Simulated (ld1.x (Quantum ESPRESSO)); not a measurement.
# u(r) = r·R(r): atom against pseudo-atom (Np)

Columns: radius, all-electron u(r) and pseudo u(r) of the 6s shell (level -51.46 eV) of neptunium in the configuration [Xe] 4f14 5d10 5f4 6s2 6p6 6d1 7s1.75 7p0; PBEsol, scalar-relativistic, ultrasoft scheme, ld1.x (Quantum ESPRESSO) 7.5.

| r (bohr) | all-electron | pseudo |
| --- | --- | --- |
| 0.208 | -0.3100 | -0.2226 |
| 0.415 | 0.3179 | -0.4257 |
| 0.622 | 0.4480 | -0.5942 |
| 0.830 | -0.2391 | -0.7165 |
| 1.038 | -0.7908 | -0.7850 |
| 1.245 | -1.0028 | -0.7994 |
| 1.453 | -0.9798 | -0.7649 |
| 1.660 | -0.8450 | -0.6921 |
| 1.868 | -0.6776 | -0.5934 |
| 2.075 | -0.5198 | -0.4838 |
| 2.282 | -0.3869 | -0.3760 |
| 2.490 | -0.2815 | -0.2798 |
| 2.698 | -0.2016 | -0.2016 |
| 2.905 | -0.1431 | -0.1431 |
| 3.113 | -0.1006 | -0.1006 |
| 3.320 | -0.0703 | -0.0703 |
| 3.528 | -0.0488 | -0.0488 |
| 3.735 | -0.0338 | -0.0338 |
| 3.943 | -0.0233 | -0.0233 |
| 4.150 | -0.0161 | -0.0161 |
| 4.358 | -0.0110 | -0.0110 |
| 4.565 | -0.0075 | -0.0075 |
| 4.773 | -0.0052 | -0.0052 |
| 4.980 | -0.0035 | -0.0035 |
| 5.188 | -0.0024 | -0.0024 |
| 5.395 | -0.0016 | -0.0016 |

(1) How many radial nodes do the two functions have?

(2) At about which radius was the pseudo-wave matched?

(3) Where does each function peak?

(4) Is the pseudo-wave norm-conserving?

Results:

(1) The all-electron 6s function has n − l − 1 = 5 (the table is too coarse to show those close to the nucleus); the pseudo-wave has 0, since the states of the same l below it are removed with the core.

(2) 2.90 bohr, where the columns begin to agree (steps of 0.21 bohr).

(3) Outermost all-electron maximum near 1.25 bohr, pseudo maximum near 1.25 bohr (to the table’s step).

(4) No, it belongs to an ultrasoft set: the norm inside the radius is not constrained, and the difference is carried by the augmentation charge.

Time and hardware: the run behind this needed 2.1 s of wall time on one thread (processor not recorded).
